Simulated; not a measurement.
## Cost against result

The pair of Br⁻ (SMILES [Br-], atom 1) and CH3NO (SMILES NC=O, atoms 2–7), both closed shells, in one local arrangement (a lower one may exist), relaxed at PBE0-D4/def2-TZVPD:

```
7
angstrom
Br -0.3881 0.1383 -3.1469
N -0.4600 0.1969 0.1459
C 0.5565 -0.2279 0.8925
O 0.6040 -0.2410 2.1149
H -1.2835 0.5452 0.6078
H -0.4288 0.1754 -0.8882
H 1.3999 -0.5870 0.2740
```

Interaction energies are counterpoise-corrected; the time is that of the whole pair.

Computed with an electronic-structure code (basis: as named in each row); correlated methods freeze the cores. Filled d shells of the heavier atoms are correlated. The def2 sets are not built for correlating such inner shells, so the correlated values are less sure here. B3LYP uses VWN-RPA correlation. Extrapolation: Hartree–Fock as exp(−7.88 √X), correlation as X^−2.97.

Times are rough, for one single point on 4 threads of a shared host (Arm Neoverse V1).

The estimate by CCSD(T) at an estimated basis limit (MP2 extrapolated from triple and quadruple zeta, plus CCSD(T) − MP2 in triple zeta) is -20.89 kcal/mol.

```json
{"method": "HF", "basis": "STO-3G", "time (s)": "under 1", "interaction energy (kcal/mol)": "-17.95", "method less estimate": "2.94"}
{"method": "PBE-D4", "basis": "STO-3G", "time (s)": "under 1", "interaction energy (kcal/mol)": "-28.90", "method less estimate": "-8.01"}
{"method": "SPW92", "basis": "def2-SVP", "time (s)": "under 1", "interaction energy (kcal/mol)": "-26.82", "method less estimate": "-5.93"}
{"method": "PBE-D4", "basis": "def2-SVP", "time (s)": "under 1", "interaction energy (kcal/mol)": "-23.90", "method less estimate": "-3.00"}
{"method": "B3LYP-D4", "basis": "6-31G", "time (s)": "under 1", "interaction energy (kcal/mol)": "-21.03", "method less estimate": "-0.14"}
{"method": "PBE0-D4", "basis": "def2-SVP", "time (s)": "under 1", "interaction energy (kcal/mol)": "-23.65", "method less estimate": "-2.75"}
{"method": "PBE-D4", "basis": "def2-TZVPPD", "time (s)": "2", "interaction energy (kcal/mol)": "-21.39", "method less estimate": "-0.50"}
{"method": "revPBE-D4", "basis": "def2-TZVPPD", "time (s)": "2", "interaction energy (kcal/mol)": "-20.74", "method less estimate": "0.15"}
{"method": "BLYP-D4", "basis": "def2-TZVPPD", "time (s)": "2", "interaction energy (kcal/mol)": "-20.33", "method less estimate": "0.56"}
{"method": "B3LYP-D4", "basis": "def2-TZVPPD", "time (s)": "2", "interaction energy (kcal/mol)": "-20.77", "method less estimate": "0.12"}
{"method": "HSE06-D4", "basis": "def2-TZVPPD", "time (s)": "2", "interaction energy (kcal/mol)": "-21.46", "method less estimate": "-0.57"}
{"method": "PBE0-D4", "basis": "def2-TZVPPD", "time (s)": "2", "interaction energy (kcal/mol)": "-21.45", "method less estimate": "-0.56"}
{"method": "wB97M-V", "basis": "def2-SVP", "time (s)": "3", "interaction energy (kcal/mol)": "-22.53", "method less estimate": "-1.64"}
{"method": "CCSD(T)", "basis": "def2-SVP", "time (s)": "3", "interaction energy (kcal/mol)": "-19.55", "method less estimate": "1.34"}
{"method": "r2SCAN-D4", "basis": "def2-TZVPPD", "time (s)": "4", "interaction energy (kcal/mol)": "-21.01", "method less estimate": "-0.12"}
{"method": "B2PLYP", "basis": "def2-TZVPPD", "time (s)": "5", "interaction energy (kcal/mol)": "-19.57", "method less estimate": "1.32"}
{"method": "wB97X-V", "basis": "def2-TZVPPD", "time (s)": "7", "interaction energy (kcal/mol)": "-20.54", "method less estimate": "0.35"}
{"method": "B97M-V", "basis": "def2-TZVPPD", "time (s)": "8", "interaction energy (kcal/mol)": "-20.08", "method less estimate": "0.81"}
{"method": "wB97M-V", "basis": "def2-TZVPPD", "time (s)": "8", "interaction energy (kcal/mol)": "-20.44", "method less estimate": "0.46"}
{"method": "MP2", "basis": "def2-QZVPPD", "time (s)": "14", "interaction energy (kcal/mol)": "-20.76", "method less estimate": "0.13"}
{"method": "CCSD(T)", "basis": "def2-TZVPPD", "time (s)": "130", "interaction energy (kcal/mol)": "-19.78", "method less estimate": "1.11"}
```

No T1 diagnostic of these runs exceeds 0.018.
